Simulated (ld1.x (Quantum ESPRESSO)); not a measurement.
# Logarithmic derivatives: U (Z = 92), ultrasoft

U (Z = 92), ultrasoft, made with ld1.x (Quantum ESPRESSO) 7.5 (PBE, scalar-relativistic). Core [Xe] 4f14 5d10 6s2, reference 5f3 6p6 6d1 7s0 7p0 (charge +2). Waves: 7s (bound, empty): rcut 2.80, rcutus 3.20 bohr; 7s channel at -0.6 Ry: rcut 2.80, rcutus 3.20 bohr; 6p (bound): rcut 2.60, rcutus 3.05 bohr; 7p (bound, empty): rcut 2.60, rcutus 3.05 bohr; 6d (bound): rcut 2.15, rcutus 2.85 bohr; 6d channel at 3.45 Ry: rcut 2.15, rcutus 2.85 bohr; 5f (bound): rcut 1.05, rcutus 1.25 bohr; 5f channel at -0.45 Ry: rcut 1.05, rcutus 1.25 bohr. Local part: all-electron potential smoothed inside 2.30 bohr (lloc = -1). Core correction: a·sin(br)/r model core inside 0.95 bohr. Augmentation charge: built from norm-conserving waves at rcut, not smoothed further.

The phase is arctan(r·u′/u) with u = r·R(r), unwrapped; energies in Ry, scanned from -5 to 5 Ry. A pole is an energy at which the radial function vanishes at the test radius. The pseudo phase is shifted by a multiple of π to meet the all-electron one at the reference energy, and phase errors are pseudo minus all-electron; the curves can meet again beyond the range given. Levels narrower than the energy grid can be missing from the lists of poles.

| channel | radius (bohr) | reference energy (Ry) | poles, all-electron | poles, pseudo | unbroken range about the reference energy with phases within 0.05 rad | phase error 1 Ry above the reference energy (rad) |
| --- | --- | --- | --- | --- | --- | --- |
| s | 3.48 | -1.10 | -4.46, 0.32 | 0.30 | -4.4 to 2.3 | -0.002 |
| p | 3.48 | -0.74 | -2.58, 1.66 | -2.58, 0.72 | not even at the reference energy | +0.813 |
| d | 3.48 | -1.04 | -0.55, 3.75 | -0.53 | below 0.4 | +0.018 |
| f | 3.48 | -1.20 | -1.15, 1.90 | -1.15, 1.90 | below 3.9 | -0.000 |

The ghost test of this file was not conclusive. Its overlap operator is not positive definite in a basis up to 400 Ry (lowest eigenvalue s -0.06, p -0.10, d -0.23), so the file is unfit for use: the generalised eigenproblem breaks down once the basis is large enough, and its test numbers describe a broken file.

Phases in the d channel:

```csv
E (Ry),all-electron,pseudo
-5.00,1.426,1.426
-4.48,1.415,1.415
-3.96,1.401,1.401
-3.44,1.382,1.382
-2.92,1.354,1.355
-2.40,1.308,1.310
-1.88,1.207,1.211
-1.36,0.685,0.693
-0.84,-1.383,-1.381
-0.32,-1.646,-1.636
0.20,-1.779,-1.749
0.72,-1.985,-1.879
1.24,-2.841,-2.169
1.76,-4.229,-3.269
2.28,-4.516,-4.229
2.80,-4.619,-4.473
3.32,-4.677,-4.573
3.84,-4.719,-4.628
4.36,-4.756,-4.665
4.88,-4.796,-4.692
```

Timing: the run behind this took 2.8 s of wall time on one thread (processor not recorded).
